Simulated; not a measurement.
Two structures of C$_{2}$H$_{9}$BFN, closed shell, reached by relaxing down either side of one saddle point (PBE0-D4/def2-TZVP). Energies are electronic, without zero-point energy. Computed with an electronic-structure code (basis: def2-TZVPP and def2-QZVPP); correlated methods freeze the cores. Extrapolation: Hartree–Fock as exp(−7.88 √X), correlation as X^−2.97. First:

| atom | x (Å) | y (Å) | z (Å) |
| --- | --- | --- | --- |
| B1 | 0.1064 | 0.0145 | -0.3113 |
| N2 | 1.2284 | -0.4042 | 0.4502 |
| C3 | -0.8748 | -1.0695 | -0.8853 |
| C4 | -0.1477 | 1.5510 | -0.5154 |
| H5 | 0.3809 | -0.3970 | 2.0629 |
| F6 | -0.0314 | -0.4029 | 2.9108 |
| H7 | 1.9674 | 0.2363 | 0.6968 |
| H8 | 1.5214 | -1.3691 | 0.4710 |
| H9 | -1.8859 | -0.9106 | -0.4963 |
| H10 | -0.5910 | -2.1014 | -0.6639 |
| H11 | -0.9574 | -0.9692 | -1.9729 |
| H12 | -0.2040 | 1.7893 | -1.5829 |
| H13 | -1.1202 | 1.8329 | -0.0983 |
| H14 | 0.6079 | 2.1999 | -0.0655 |

Second:

B1  (-0.287, -0.005, 0.337)
N2  (1.317, -0.463, 0.564)
C3  (-0.904, -1.053, -0.710)
C4  (-0.251, 1.535, -0.113)
H5  (1.742, 0.138, 1.264)
F6  (-0.788, -0.181, 1.645)
H7  (1.858, -0.401, -0.292)
H8  (1.348, -1.419, 0.903)
H9  (-1.965, -0.836, -0.866)
H10  (-0.849, -2.091, -0.357)
H11  (-0.431, -1.012, -1.699)
H12  (0.252, 1.697, -1.073)
H13  (-1.273, 1.906, -0.232)
H14  (0.231, 2.184, 0.629)
(Å)

Q: Which bonds change from the first to the second?

A: C₂H₈BN ([CH3][B]([CH3])[NH2]) + HF → C₂H₆BF ([CH3][B]([CH3])[F]) + NH₃ (still joined by a long B–N bond); bonds formed: B1–F6, N2–H5; bonds broken: H5–F6; bonds weakened to dative contacts: B1–N2.

Q: Give the saddle point's structure and its height above each. (To be estimated.)

A: By the calculation: 17.66 kcal/mol above the first and 30.59 kcal/mol above the second (CCSD(T) at an estimated basis limit (MP2 extrapolated from triple and quadruple zeta, plus CCSD(T) − MP2 in triple zeta)).
B1  (-0.031, 0.005, 0.028)
N2  (1.358, -0.446, 0.482)
C3  (-0.929, -1.095, -0.650)
C4  (-0.197, 1.539, -0.277)
H5  (0.639, -0.400, 1.574)
F6  (-0.422, -0.143, 1.844)
H7  (2.111, 0.225, 0.429)
H8  (1.668, -1.366, 0.205)
H9  (-1.991, -0.852, -0.569)
H10  (-0.783, -2.093, -0.228)
H11  (-0.697, -1.153, -1.720)
H12  (0.105, 1.745, -1.311)
H13  (-1.237, 1.857, -0.181)
H14  (0.407, 2.178, 0.374)
(Å)

No T1 diagnostic of these runs exceeds 0.012.

Steps of this kind, hydrogen fluoride cutting a network bond, underlie vapour etching and the fluorination step of atomic layer etching.

Labels in which every atom is bracketed show which atoms are joined, not bond orders.

For scale, one of the runs: CCSD(T)/def2-TZVPP, 281 basis functions (an equivalent command: `dft run in.yaml --threads 8`). Hardware: 8 CPU threads, shared host. Wall time 2.8 min; peak host memory 8.7 GiB.
